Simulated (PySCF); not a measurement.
**Does the structure fit the spectrum?**

A compound C3H10O2Si gives the data below (simulated from a calculation) and was assigned the structure `CC(C)O[SiH2]O`.

¹³C{¹H} NMR (computed): δ 95.8 (CH2), 69.1 (CH2), 17.8 (CH3).

¹H NMR (400 MHz, computed): δ 5.24 (s, 2H), 4.69 (s, 3H), 3.95 (q, 2H), 1.20 (t, 3H).

Computed data (PySCF 2.14): GIAO PBE0/pcSseg-1 shieldings, structure optimised with GFN2-xTB. No relativistic terms, one computed conformer, one averaged value for each set of equivalent atoms, no solvent model.

Referencing at the same level of theory: TMS for ¹H and ¹³C.

Question: Compare with the shifts computed for the proposed structure, pairing carbons in order of shift.

Answer: Mapped SMILES: `[CH3:1][CH:2]([CH3:3])[O:4][SiH2:5][OH:6]`. Hydrogens are named by the atom that carries them.

```csv
atom,computed for proposal,given list,difference
C2,66.5,95.8,-29.3
C1,27.3,69.1,-41.8
C3,27.3,17.8,+9.5
```

The rms difference is 30.0 ppm and the largest -41.8 ppm at C1 (methyl carbon). The proposal also would give 2 carbon signals, not 3. The carbon types in order of shift don't match either: CH, CH3, CH3 for the proposal against CH2, CH2, CH3 in the data. The proposal doesn't fit.

Question: Which isomer fits?

Answer: SMILES CCOCO[SiH3].

1. Carbon types of the structure: 2 × CH2, 1 × CH3, leaving 3 H on heteroatoms.
2. δC 95.8: sp3 carbon bearing two oxygens; 2 electronegative neighbours deshield it.
3. δC 69.1: sp3 CH2 bonded to O; the inductive effect lowers its shielding.
4. δC 17.8: methyl carbon; aliphatic region, no heteroatom directly attached.
5. δH 5.24: hydrogen on an sp3 carbon bearing two oxygens; its carbon carries O, which withdraws density.

The data come from this structure; uniqueness wasn't tested.

Shifts are as computed. Against solution values, carbons near 30 ppm lie about +3 ppm off and those near 130 ppm about +5 ppm (rms about the fit 2.1 ppm; single classes can miss by 10 ppm). Of 1328 compounds with measured shifts, 309 miss one by over three times the rms of a fit or turn the order of signals round; such compounds aren't used in these exercises. Signals without a measured value on file couldn't be tested in this way; 1H shifts scatter by 0.2 ppm about their fit, and single ones miss by 0.5 ppm. No couplings were computed; multiplicities are counted from neighbouring protons, with m where these are inequivalent, close in shift, in a saturated or five-membered ring or joined by F or P, and br s for small geminal =CH2 splittings.

Of two timed runs behind this (PBE0/pcSseg-1 NMR shielding; inputs of 16 atoms), the shorter took 34 s of wall time and the longer 35 s, on one thread of Arm Neoverse N1 or Intel Xeon Platinum 8259CL. The hosts were shared with other jobs, which can slow a run.
